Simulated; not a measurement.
`C[CH2][GeH]([F])[Cl]` + `[OH][Al]([OH])[F]` → `C[O][Al]([OH])[F]` + `[CH3][GeH]([F])[Cl]`  (substitution at a C–C bond)

Computed with an electronic-structure code on PBE0-D4/def2-TZVP structures; ΔE is electronic, products minus reactants. CCSD(T)/CBS is the MP2 limit (def2-TZVPP, def2-QZVPP) plus CCSD(T) − MP2 in def2-TZVPP, frozen cores. This one scheme is used for every species. Functionals use def2-TZVPP. B3LYP here is the variant with VWN-RPA as its local correlation; programs differ in this. For Ge outer-core shells are correlated without core-valence functions, which leaves a few kJ/mol of doubt a bond. Scalar relativity is left out up to krypton. Each species was taken in one conformer, which may not be the lowest.

| level | ΔE (kJ/mol) | difference from CCSD(T)/CBS |
| --- | --- | --- |
| r2SCAN-D4 | 49.0 | -6.1 |
| PBE0-D4 | 50.9 | -4.2 |
| B3LYP-D4 | 45.3 | -9.8 |
| ωB97X-V | 47.2 | -7.9 |
| PBE | 48.5 | -6.6 |
| r2SCAN | 48.5 | -6.6 |
| PBE0 | 49.0 | -6.1 |
| B3LYP | 41.9 | -13.2 |
| HF/def2-TZVPP | 35.6 | -19.5 |
| SCS-MP2/def2-TZVPP | 51.9 | -3.2 |
| CCSD/def2-TZVPP | 50.4 | -4.7 |
| HF/def2-QZVPP | 34.7 | -20.4 |
| MP2/def2-QZVPP | 59.5 | 4.4 |
| SCS-MP2/def2-QZVPP | 53.3 | -1.8 |
| MP2/CBS(def2) | 61.1 | 6.0 |
| CCSD/CBS(def2) | 53.4 | -1.7 |
| CCSD(T)/CBS | 55.1 | 0 |

Largest T1 diagnostic among the species: 0.012.

In def2-TZVPP, CCSD(T) changes the Hartree–Fock value by +16.5 kJ/mol (the triples alone add +1.6 kJ/mol) and MP2 changes it by +22.5 kJ/mol. The D4 term adds +3.4 kJ/mol with B3LYP and +1.9 kJ/mol with PBE0; it sums over pairs of atoms, weighted by their polarisabilities, and B3LYP, whose exchange is more repulsive, gets the larger term.

CCSD(T)/CBS has its own doubt, a few kJ/mol and more with outer-core shells, so smaller differences from it don't rank the levels.

Wall-clock times of runs on species here (6 to 11 atoms): PBE0-D4/def2-TZVPP single point (4 runs), 2.6 to 6 s each on 2 to 4 threads; wB97X-V/def2-TZVPP single point (4 runs), 6.5 to 13 s each on 2 to 4 threads; CCSD(T)/def2-TZVPP single point (4 runs), 4.4 to 99 s each on 2 to 4 threads, plus one NVIDIA H100 GPU for 2 of the runs; PBE0-D4/def2-TZVP vibrational analysis (3 runs), 79 s to 4 min each on 2 to 4 threads. The processor was AMD EPYC 7R13 (where recorded). Some hosts and some GPUs were shared with other jobs. The program was a development build.
